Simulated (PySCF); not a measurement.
## Basis-set dependence of population analyses: `[BH3-][PH+](C)C`

Compound: C2H10BP.
Bonds: B1–P2, P2–C3, P2–C4. Hydrogens: H5, H6, H7 on B1; H8 on P2; H9, H10, H11 on C3; H12, H13, H14 on C4.

PBE0 throughout (PySCF), one geometry, spherical d and f functions. Geometry: PBE0-D3(BJ)/def2-SVP; no solvent, vibrations or thermal averaging. Atoms taken as equivalent share a column and are averaged.

Mulliken charges (e):

| basis | functions | B1 | P2 | C3/C4 | H5/H6/H7 | H8 | H9 (×6) |
| --- | --- | --- | --- | --- | --- | --- | --- |
| STO-3G | 34 | -0.208 | +0.625 | -0.362 | -0.094 | -0.027 | +0.103 |
| 6-31G | 60 | -0.213 | +0.562 | -0.761 | -0.052 | +0.016 | +0.219 |
| 6-31G* | 80 | -0.275 | +0.459 | -0.719 | -0.034 | +0.028 | +0.222 |
| def2-SVP | 110 | -0.279 | +0.297 | -0.257 | -0.034 | +0.019 | +0.097 |
| 6-311+G(2d,p) | 176 | -0.480 | +0.503 | -0.559 | -0.007 | +0.028 | +0.181 |
| def2-TZVP | 190 | -0.382 | +0.235 | -0.400 | -0.014 | +0.066 | +0.154 |

IAO charges (e):

```
        basis  functions      B1      P2   C3/C4  H5/H6/H7      H8  H9 (×6)
       STO-3G         34  -0.523  +0.812  -0.551    -0.032  +0.002   +0.151
        6-31G         60  -0.639  +0.810  -0.620    +0.005  +0.002   +0.176
       6-31G*         80  -0.648  +0.923  -0.626    +0.002  -0.035   +0.168
     def2-SVP        110  -0.667  +0.937  -0.616    +0.005  -0.035   +0.164
6-311+G(2d,p)        176  -0.684  +0.959  -0.645    +0.009  -0.038   +0.171
    def2-TZVP        190  -0.687  +0.969  -0.649    +0.009  -0.041   +0.171
```

Hirshfeld charges (e):

| basis | functions | B1 | P2 | C3/C4 | H5/H6/H7 | H8 | H9 (×6) |
| --- | --- | --- | --- | --- | --- | --- | --- |
| STO-3G | 34 | -0.150 | +0.468 | -0.070 | -0.117 | -0.005 | +0.030 |
| 6-31G | 60 | -0.167 | +0.349 | -0.130 | -0.089 | +0.005 | +0.056 |
| 6-31G* | 80 | -0.168 | +0.327 | -0.129 | -0.084 | +0.003 | +0.058 |
| def2-SVP | 110 | -0.176 | +0.373 | -0.141 | -0.088 | +0.004 | +0.057 |
| 6-311+G(2d,p) | 176 | -0.163 | +0.343 | -0.147 | -0.084 | +0.007 | +0.059 |
| def2-TZVP | 190 | -0.167 | +0.340 | -0.148 | -0.083 | +0.008 | +0.061 |

ESP-fitted charges (e):

```json
{"basis": "STO-3G", "functions": "34", "B1": "-0.531", "P2": "+0.834", "C3/C4": "-0.545", "H5/H6/H7": "-0.036", "H8": "-0.026", "H9 (×6)": "+0.153"}
{"basis": "6-31G", "functions": "60", "B1": "-0.358", "P2": "+0.669", "C3/C4": "-0.624", "H5/H6/H7": "-0.057", "H8": "-0.018", "H9 (×6)": "+0.188"}
{"basis": "6-31G*", "functions": "80", "B1": "-0.400", "P2": "+0.655", "C3/C4": "-0.628", "H5/H6/H7": "-0.039", "H8": "-0.021", "H9 (×6)": "+0.190"}
{"basis": "def2-SVP", "functions": "110", "B1": "-0.471", "P2": "+0.685", "C3/C4": "-0.586", "H5/H6/H7": "-0.024", "H8": "-0.024", "H9 (×6)": "+0.176"}
{"basis": "6-311+G(2d,p)", "functions": "176", "B1": "-0.379", "P2": "+0.636", "C3/C4": "-0.634", "H5/H6/H7": "-0.043", "H8": "-0.011", "H9 (×6)": "+0.192"}
{"basis": "def2-TZVP", "functions": "190", "B1": "-0.391", "P2": "+0.651", "C3/C4": "-0.634", "H5/H6/H7": "-0.040", "H8": "-0.016", "H9 (×6)": "+0.191"}
```

Some averages cover members that differ in this geometry, most widely: H9 (×6), ESP-fitted in def2-SVP +0.162 to +0.188; H9 (×6), ESP-fitted in 6-311+G(2d,p) +0.179 to +0.204; H9 (×6), Mulliken in 6-311+G(2d,p) +0.165 to +0.191; H9 (×6), ESP-fitted in def2-TZVP +0.178 to +0.204 e.

Q: Which scheme is steadiest as the basis changes?

A: Largest range over the bases for any column: Hirshfeld 0.14 e, IAO 0.16 e, ESP-fitted 0.20 e, Mulliken 0.50 e. Hirshfeld charges move least and Mulliken charges most, counted in e. Without the minimal STO-3G basis the ranges are Hirshfeld 0.05, IAO 0.16, ESP-fitted 0.11, Mulliken 0.50 e.

Q: How much do the charges still move between the two largest bases, 6-311+G(2d,p) and def2-TZVP?

A: At most, over all atoms: Mulliken 0.268 e, IAO 0.010 e, Hirshfeld 0.004 e, ESP-fitted 0.015 e.

Q: What do the same runs give for the total energy, the frontier levels and the dipole moment?

A: 
```
        basis  energy (Eh)  HOMO (eV)  LUMO (eV)  μ (D)
       STO-3G    -443.0831      -5.82       6.26   5.82
        6-31G    -448.0698      -7.87       1.62   5.22
       6-31G*    -448.1356      -7.94       1.55   5.04
     def2-SVP    -447.9779      -8.04       0.90   5.10
6-311+G(2d,p)    -448.2041      -8.15      -0.24   5.01
    def2-TZVP    -448.2143      -8.14       0.49   5.00
```

The dipole is fixed by the density alone, so its range of 0.82 D shows that the density itself changes with the basis, not only its division among atoms.

Wall-clock times with 14 atoms in the input: PBE0/STO-3G NMR shielding, 5.6 s; PBE0/6-31G NMR shielding, 11 s; PBE0/6-31G* NMR shielding, 12 s; PBE0/def2-SVP NMR shielding, 17 s; PBE0/6-311+G(2d,p) NMR shielding, 28 s; PBE0/def2-TZVP NMR shielding, 35 s. They ran on one thread (processor not recorded). Each time covers all that its run computed.
